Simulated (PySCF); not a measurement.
## Structure elucidation problem

Molecular formula: C$_{5}$H$_{7}$FSi. Simulated spectra:

¹H NMR (300 MHz, computed): δ 5.29 (m, 1H), 5.16 (m, 1H), 2.89 (m, 1H), 2.72 (m, 1H), 2.25 (d, 1H), 1.47 (m, 1H), 1.12 (m, 1H).

¹³C{¹H} NMR (computed): δ 108.9, 92.5, 85.3, 34.2, 7.5.

How the numbers were obtained: σ from GIAO-PBE0/pcSseg-1, coordinates at the GFN2-xTB level, in PySCF 2.14 (one conformer, no relativistic terms, isolated molecule).

δ = σ(ref) − σ, references computed at the same level: TMS for ¹H (σ = 31.72 ppm), ¹³C (σ = 186.93 ppm).

**Question.** Which candidate is it?
A. CC1=C(F)C=C[SiH2]1
B. C#C[C@]1(F)CC[SiH2]1
C. FCC1=C[SiH2]C=C1
D. C#C[C@@H]1C[SiH2][C@@H]1F
E. C#C[Si@@H]1CC[C@@H]1F

**Answer.** E. 

- The formula gives 3 degrees of unsaturation (1 ring in the answer).
- 5 carbon signals for 5 carbons: no two carbons are equivalent.
- Carbon types of the structure: 1 × C, 2 × CH, 2 × CH2, leaving 1 H on heteroatoms.
- δC 108.9: terminal alkyne carbon.
- δC 92.5: sp3 CH bonded to F and Si; deshielded by the electronegative neighbour.
- δC 85.3: alkyne carbon; sp carbons lie upfield of alkene carbons because the cylindrical π system leaves one tensor component strongly shielded.
- δC 34.2: sp3 CH2 in a ring; a saturated carbon with 2 carbon neighbours and no heteroatom attached.
- δC 7.5: sp3 CH2 bonded to Si; an electropositive neighbour leaves it electron-rich and shielded.

The others: C#C[C@@H]1C[SiH2][C@@H]1F has carbons computed at 88.9, 88.1, 82.7, 35.8, 11.0, with a different DEPT pattern; C#C[C@]1(F)CC[SiH2]1 has carbons computed at 90.3, 89.0, 88.5, 41.4, 1.5, with a different DEPT pattern; CC1=C(F)C=C[SiH2]1 would give 4 signals for carbon-bound and other non-exchanging H, not 7; FCC1=C[SiH2]C=C1 would give 5 signals for carbon-bound and other non-exchanging H, not 7.

Splittings by ¹⁹F in the carbon and heteronuclear signals aren't shown, as no couplings were computed. Shifts are as computed. Against solution values, carbons near 30 ppm lie about +3 ppm off and those near 130 ppm about +5 ppm. Of 1211 compounds with measured shifts, 218 miss one by over three times the rms of a fit or turn the order of signals round; such compounds aren't used in these exercises. Multiplicities follow the n + 1 count of equivalent neighbours, as no J values were calculated; m marks all less simple cases, F and P coupling included.

Timing: 5 timed runs behind this (PBE0/pcSseg-1 NMR shielding; inputs of 14 atoms) needed 30 to 43 s of wall time each (median 33 s), on one thread of Arm Neoverse N1 or Arm Neoverse V1. The hosts were shared, so the times are rough.
